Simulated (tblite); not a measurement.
C2H10Al2O2, singlet, at a GFN2-xTB geometry (such geometries of metal compounds can be far from the true shape); IPEA1-xTB (tblite 0.6.0).

tblite was given this input:
```
$ tblite run mol.xyz --method ipea1 --charge 0 --spin 0 --json tblite.json --no-restart

# file mol.xyz
16

Al     1.35190151    -0.25392784    -0.03063847
Al    -1.35190151     0.25392784     0.03063847
O      0.22572182     1.19536812     0.05275813
C      0.48928968     2.57965935     0.20967542
H      1.43332411     2.71371721     0.74141478
H      0.55802806     3.06333856    -0.76596406
H     -0.31761012     3.04259541     0.78109662
H      2.08651786    -0.40790565     1.31800846
H      2.03257327    -0.36578378    -1.41136041
O     -0.22572182    -1.19536812    -0.05275813
C     -0.48928968    -2.57965935    -0.20967542
H     -1.43332411    -2.71371721    -0.74141478
H      0.31761012    -3.04259541    -0.78109662
H     -0.55802806    -3.06333856     0.76596406
H     -2.03257327     0.36578378     1.41136041
H     -2.08651786     0.40790565    -1.31800846
```

Task: Write the output that tblite gives for this input, abridged.

Result: 
```
xTB calculator
 | screened Coulomb repulsion
 | Coulomb electrostatics
 |  * isotropic Klopman-Ohno-Mataga-Nishimoto electrostatics
 |  * onsite third-order electrostatics
 | DFT-D3(BJ) dispersion correction

halogen bonding energy    0.0000000000000E+00 Eh
repulsion energy          2.0340266330371E-01 Eh
dispersion energy        -5.8177806292959E-03 Eh
number of electrons       3.6000000000000E+01 e
integral cutoff           4.0000000000000E+01 bohr

------------------------------------------------------------
  cycle        total energy    energy error   density error
------------------------------------------------------------
      1     -22.46551670130  -2.2663102E+01   4.4380670E-01
      2     -22.67275891960  -2.0724222E-01   2.5714616E-01
      3     -22.62578500035   4.6973919E-02   1.2528914E-01
      4     -22.72184087237  -9.6055872E-02   2.1655993E-02
      5     -22.72351627775  -1.6754054E-03   3.4625495E-03
      6     -22.72359647276  -8.0195009E-05   1.0760761E-03
      7     -22.72358992261   6.5501451E-06   1.2465535E-03
      8     -22.72360593694  -1.6014324E-05   1.2618927E-04
      9     -22.72360603192  -9.4982489E-08   2.9826758E-06
------------------------------------------------------------

electronic energy        -2.2921190914596E+01 Eh
total energy             -2.2723606031921E+01 Eh

Post processing:
 | Mayer-Wiberg bond orders

[Info] JSON dump of results written to 'tblite.json'
```
